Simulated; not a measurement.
All-electron atom: Sc11+ in [He] 2s2 2p5 3s1 (not the ground configuration). Method: Dirac Kohn-Sham, exchange-only B88, spin-unpolarised, spherical densities, finite nucleus; open shells fill j = l - 1/2 first; Fermi nuclear charge, rms radius 3.5459 fm; computed with a radial shooting solver on a logarithmic mesh with Libxc functionals.

Normalised radial functions P(r) = r R(r) (large component), r in bohr:

```
   r/bohr * 1s1/2, o 2p3/2 (the largest magnitude, 3.29, reaches the edge; | marks zero, & curves that meet)
 0.002666 o       *
 0.003731 o          *
 0.005221 o              *
 0.007306 o                   *
  0.01022 o                         *
  0.01431 |o                                *
  0.02002 | o                                       *
  0.02801 |  o                                             *
   0.0392 |    o                                                 *
  0.05485 |        o                                             *
  0.07676 |             o                                  *
   0.1083 |                   o               *
   0.1515 |                    *    o
    0.212 |        *                    o
   0.2967 | *                         o
   0.4151 *                   o
   0.5809 *         o
   0.8129 *  o
    1.138 *o
    1.592 &
    2.228 &
```

1s1/2: eigenvalue -4737.2 eV, 0 radial nodes, <r> = 0.0729 bohr, 90 % of the charge inside 0.130 bohr. 2p3/2: eigenvalue -687.92 eV, 0 radial nodes, <r> = 0.296 bohr, 90 % of the charge inside 0.483 bohr.

The run behind this took 0.03 s (wall time) on one thread (processor not recorded).
